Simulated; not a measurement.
Reactions of CH5FGeSe, SMILES `C[Se][GeH2][F]`.

Program: an electronic-structure code. Geometries: PBE0-D4/def2-TZVP. ΔE: electronic, gas phase. CBS: MP2 limit from def2 TZ/QZ plus the TZ coupled-cluster correction, frozen cores. This one scheme is used for every species. DFT in def2-TZVPP. def2 core potentials past Kr. For Ge, Hf, Se, Ti outer-core shells are correlated without core-valence functions, which leaves a few kJ/mol of doubt a bond. Scalar relativity is left out up to krypton. One conformer a species, not always the lowest.

| reaction | PBE-D4 (kJ/mol) | ωB97M-V (kJ/mol) | HF/CBS(def2) (kJ/mol) | B2PLYP (kJ/mol) |
| --- | --- | --- | --- | --- |
| `C[Se][GeH2][F]` + H₂ → `C[SeH]` + `[F][GeH3]` | 53 | 45 | 21 | 42 |
| `C[Se][GeH2][F]` + `[CH3][Ti]([Cl])([Cl])[Cl]` → `C[Se][Ti]([Cl])([Cl])[Cl]` + `[CH3][GeH2][F]` | -66 | -46 | -24 | -75 |
| `C[Se][GeH2][F]` + `C=CC` → `C=[C](C)[GeH2][F]` + `C[SeH]` | 76 | 72 | 78 | 74 |
| `C[Se][GeH2][F]` + `BO` → `B[O][GeH2][F]` + `C[SeH]` | 40 | 28 | 10 | 25 |
| `C[Se][GeH2][F]` + `FB(F)C(F)(F)F` → `C[Se]B(F)F` + `[F][GeH2][C](F)(F)F` | 19 | 22 | 34 | 23 |
| `C[Se][GeH2][F]` + `OC[SiH2]Cl` → `[F][GeH2][SiH2]Cl` + `C[Se]CO` | 64 | 76 | 81 | 73 |
| `C[Se][GeH2][F]` + `[CH3][Hf]([Cl])([Cl])[Cl]` → `C[Se][Hf]([Cl])([Cl])[Cl]` + `[CH3][GeH2][F]` | -60 | -61 | -53 | -65 |
| `C[Se][GeH2][F]` + H₂O → `[OH][GeH2][F]` + `C[SeH]` | 31 | 21 | 6 | 17 |
| `C[Se][GeH2][F]` + `CC#CC(F)F` → `C[Se][GeH3]` + `FCC#CC(F)F` | 162 | 166 | 169 | 170 |
| `C[Se][GeH2][F]` + H₂S → `[F][GeH2][SH]` + `C[SeH]` | 13 | 11 | 7 | 11 |

(1) Give the CCSD(T)/CBS values in the same order. (Estimate.)

Largest T1 diagnostic: 0.025, for `C[Se][Ti]([Cl])([Cl])[Cl]`.

Results:

(1) Computed: 49, -63, 71, 29, 22, 74, -68, 27, 170, 15 kJ/mol.

Wall-clock times of runs on species here (2 to 12 atoms): PBE-D4/def2-TZVPP single point (26 runs), 0.1 to 33 s each on 2 to 4 threads, plus one NVIDIA H100 GPU for one of the runs; CCSD(T)/def2-TZVPP single point (26 runs), 0.1 s to 5.8 min each on 2 to 4 threads, plus one NVIDIA H100 GPU for 3 of the runs. They ran on various AMD EPYC, Arm Neoverse and Intel Xeon processors (where recorded). Some hosts and some GPUs were shared, and the program was a development build.
